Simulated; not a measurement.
The numbers below are computed, except where a source is named.
All-electron atom: Rn3+ in [Hg] 6p3. Level of theory: Dirac Kohn-Sham, PBE, spin-unpolarised, spherical densities, finite nucleus; open shells are shared between the two j in proportion to 2j + 1; Fermi nuclear charge, rms radius 5.6915 fm (a radial shooting solver on a logarithmic mesh with Libxc functionals).

Unscreened Slater integrals over Kohn-Sham orbitals (eV). Large and small components are both included.

\begin{tabular}{lr}
integral & value \\ \hline
F0(6p3/2,6p3/2) & 11.011 \\
F2(6p3/2,6p3/2) & 6.0662 \\
F0(6p3/2,6p1/2) & 11.532 \\
G2(6p3/2,6p1/2) & 6.1142 \\
F0(6p3/2,6s1/2) & 12.086 \\
G1(6p3/2,6s1/2) & 7.3166 \\
F0(6p3/2,5d5/2) & 13.412 \\
F2(6p3/2,5d5/2) & 4.4211 \\
G1(6p3/2,5d5/2) & 1.4486 \\
G3(6p3/2,5d5/2) & 1.3369 \\
F0(6p1/2,6p1/2) & 12.175 \\
F0(6p1/2,6s1/2) & 12.876 \\
G1(6p1/2,6s1/2) & 8.7850 \\
F0(6p1/2,5d5/2) & 14.620 \\
G3(6p1/2,5d5/2) & 1.9541 \\
F0(6s1/2,6s1/2) & 13.763 \\
F0(6s1/2,5d5/2) & 16.142 \\
G2(6s1/2,5d5/2) & 3.2230 \\
F0(5d5/2,5d5/2) & 22.594 \\
F2(5d5/2,5d5/2) & 11.942 \\
F4(5d5/2,5d5/2) & 8.0631 \\
\end{tabular}

Time and hardware: the run behind this took 0.2 s of wall time on one thread (processor not recorded).
